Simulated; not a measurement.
Consider the hydrogenolysis of a C–Si bond: `[AlH2][SiH2]CS[SiH3]` + H₂ → `CS[SiH3]` + `[AlH2][SiH3]`.

Program: an electronic-structure code. Geometries: PBE0-D4/def2-TZVP. ΔE: electronic, gas phase. CCSD(T)/CBS is the MP2 limit (def2-TZVPP, def2-QZVPP) plus CCSD(T) − MP2 in def2-TZVPP, frozen cores. This one scheme is used for every species. One conformer a species, not always the lowest. Close contacts that the SMILES don't draw, and that count in the energies: S···Al 2.52 Å in `[AlH2][SiH2]CS[SiH3]`.

`[AlH2][SiH2]CS[SiH3]`:

Cartesian coordinates in Å:
```
Al 1.252 1.092 -1.075
Si 1.531 0.797 1.352
C 0.057 -0.449 1.293
S 0.203 -1.100 -0.417
Si -1.818 -0.947 -1.156
H 2.391 0.805 -2.147
H -0.046 1.924 -1.503
H 2.719 0.017 1.813
H 1.251 1.809 2.414
H -0.884 0.097 1.383
H 0.055 -1.284 1.993
H -1.716 -1.059 -2.629
H -2.372 0.358 -0.727
H -2.622 -2.060 -0.593
```

H₂:

Z-matrix (Å, degrees):
```
H
H 1 0.746
```

`CS[SiH3]`:

Cartesian coordinates in Å:
```
C -0.060 1.396 0.607
S 1.271 0.201 0.292
Si 0.125 -1.359 -0.580
H -0.542 1.701 -0.322
H 0.403 2.269 1.066
H -0.800 0.987 1.294
H 1.079 -2.446 -0.910
H -0.565 -0.892 -1.813
H -0.911 -1.857 0.365
```

`[AlH2][SiH3]`:

Cartesian coordinates in Å:
```
Al -1.127 0.720 -0.441
Si 0.853 -0.517 0.324
H -1.025 2.224 -0.941
H -2.546 0.005 -0.439
H 0.672 -0.978 1.732
H 1.065 -1.738 -0.507
H 2.108 0.284 0.272
```

```csv
species,CCSD(T)/CBS(def2) energy (Eh)
`[AlH2][SiH2]CS[SiH3]`,-1261.42230
H₂,-1.17544
`CS[SiH3]`,-728.52947
`[AlH2][SiH3]`,-534.06280
```

Question: Work out ΔE.

Answer: ΔE = (-728.52947) + (-534.06280) − (-1261.42230) − (-1.17544) = 0.00547 Eh = +14.4 kJ/mol.

Largest T1 diagnostic among the species: 0.012.

In def2-TZVPP, CCSD(T) changes the Hartree–Fock value by +53.3 kJ/mol (the triples alone add +10.8 kJ/mol) and MP2 changes it by +64.9 kJ/mol. The D4 term adds +25.7 kJ/mol with B3LYP and +14.1 kJ/mol with PBE0; it sums over pairs of atoms, weighted by their polarisabilities, and B3LYP, whose exchange is more repulsive, gets the larger term.

B3LYP here is the variant with VWN-RPA as its local correlation; programs differ in this.

Wall times of runs on species here (2 to 14 atoms): PBE0-D4/def2-TZVPP single point (4 runs), 0.05 to 7.5 s each; PBE0-D4/def2-TZVP relaxation (4 runs), 0.15 to 63 s each; CCSD(T)/def2-TZVPP single point (4 runs), 0.1 s to 20 min each; PBE0-D4/def2-TZVP vibrational analysis (3 runs), 0.15 to 44 s each. They ran on 2 to 4 threads of Arm Neoverse V1 or Arm Neoverse V2 (where recorded). Some hosts were shared with other jobs. The program was a development build.
